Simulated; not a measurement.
Task: Valence configurations of the curium ion Cm+ (all share [Rn]). Calculated with a radial shooting solver on a logarithmic mesh with Libxc functionals: non-relativistic Kohn-Sham, TPSS, spin-polarised, spherical densities, point nucleus; open shells are filled with parallel spins first (spin-orbit coupling, left out, can overturn this in heavy ions); meta-GGA in the generalised Kohn-Sham scheme; relativity is left out, which matters for an element this heavy. Order these by energy: 5f5.5 6d1.5 7s1 7p1; 5f6.5 6d0.5 7s2; 5f7 6d1 7s1; 5f5.5 6d0.5 7s2 7p1; 5f5.5 6d0.5 7s1 7p2; 5f6 7s2 7p1; 5f6 6d0.5 7s2 7p0.5; 5f6.5 6d0.5 7s1 7p1; 5f7 7s2; 5f8 7s1.

Result: From the lowest, in eV above it: 5f8 7s1 0.000; 5f7 6d1 7s1 6.511; 5f7 7s2 8.925; 5f6.5 6d0.5 7s2 16.242; 5f6.5 6d0.5 7s1 7p1 18.219; 5f6 6d0.5 7s2 7p0.5 27.537; 5f6 7s2 7p1 30.956; 5f5.5 6d1.5 7s1 7p1 35.197; 5f5.5 6d0.5 7s2 7p1 40.508; 5f5.5 6d0.5 7s1 7p2 42.424. NIST lists [Rn] 5f7 7s2 as the ground configuration; this level of theory puts 5f8 7s1 lower, by 8.925 eV. The energies are those of spherical high-spin densities, not of single terms. Relativity is left out, which favours d and f over s occupation in heavy atoms.

Run times: 10 timed runs behind this took 0.26 to 0.32 s of wall time each (median 0.29 s), on one thread (processor not recorded).
